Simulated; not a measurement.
## What each rung costs, and what it gives

Saddle point of C₃H₇AlCl₂, closed shell (CH₃AlCl₂ ([CH3][Al]([Cl])[Cl]) + C₂H₄ (C=C) → C₃H₇AlCl₂ ([CH3][CH2][CH2][Al]([Cl])[Cl]); bonds formed: Al1–C5, C2–C6; bonds broken: Al1–C2), PBE0-D4/def2-TZVP structure:

```
13
angstrom
Al -0.6275 -0.8893 -0.3957
C 0.6675 -0.5267 1.2039
Cl 0.3161 -2.4589 -1.4376
Cl -2.5502 -1.1808 0.4233
C -0.4409 0.9037 -1.2903
C 0.2836 1.1337 -0.0862
H 1.7017 -0.7574 0.9564
H 0.6027 0.1438 2.0555
H 0.1889 -1.4657 1.5453
H -1.4225 1.3580 -1.3697
H 0.1279 0.8141 -2.2093
H 1.3594 1.2513 -0.1091
H -0.2066 1.6741 0.7137
```

Barriers are electronic and count from the start structure reached by relaxing down the imaginary mode.

Basis: as named in each row; cores frozen in the correlated methods. B3LYP uses VWN-RPA correlation. Extrapolation: Hartree–Fock as exp(−7.88 √X), correlation as X^−2.97.

Times are rough, for one single point on 8 threads of a shared host (Intel Xeon).

The estimate by CCSD(T) at an estimated basis limit (MP2 extrapolated from triple and quadruple zeta, plus CCSD(T) − MP2 in triple zeta) is 1.283 eV.

| method | basis | time (s) | barrier (eV) | method less estimate |
| --- | --- | --- | --- | --- |
| HF | STO-3G | 2 | 1.928 | 0.644 |
| PBE-D4 | STO-3G | 3 | 1.022 | -0.262 |
| SPW92 | def2-SVP | 5 | 0.747 | -0.536 |
| PBE-D4 | def2-SVP | 6 | 0.977 | -0.307 |
| B3LYP-D4 | 6-31G | 7 | 1.465 | 0.182 |
| PBE0-D4 | def2-SVP | 10 | 1.074 | -0.210 |
| BLYP-D4 | def2-TZVPP | 10 | 1.194 | -0.089 |
| PBE-D4 | def2-TZVPP | 11 | 0.990 | -0.293 |
| SPW92 | def2-TZVPP | 14 | 0.773 | -0.510 |
| BHLYP-D4 | def2-TZVPP | 16 | 1.370 | 0.086 |
| wB97M-V | def2-SVP | 17 | 1.227 | -0.056 |
| B3LYP-D4 | def2-TZVPP | 18 | 1.250 | -0.034 |
| r2SCAN-D4 | def2-TZVPP | 23 | 1.016 | -0.267 |
| r2SCAN0-D4 | def2-TZVPP | 23 | 1.102 | -0.182 |
| PBE0-D4 | def2-TZVPP | 24 | 1.082 | -0.202 |
| CAM-B3LYP-D4 | def2-TZVPP | 25 | 1.282 | -0.001 |
| CCSD(T) | def2-SVP | 30 | 1.369 | 0.086 |
| RPA on PBE | def2-TZVPP | 31 | 1.213 | -0.071 |
| B97M-V | def2-TZVPP | 34 | 1.112 | -0.171 |
| wB97X-V | def2-TZVPP | 34 | 1.233 | -0.050 |
| wB97M-V | def2-TZVPP | 37 | 1.256 | -0.028 |
| B2PLYP | def2-TZVPP | 40 | 1.255 | -0.029 |
| PBE-QIDH | def2-TZVPP | 41 | 1.155 | -0.129 |
| MP2 | def2-QZVPP | 95 | 1.244 | -0.040 |
| CCSD(T) | def2-TZVPP | 430 | 1.279 | -0.005 |

All methods are single points on the PBE0-D4 structures.

T1 diagnostic: at most 0.013.

Labels in which every atom is bracketed show which atoms are joined, not bond orders.
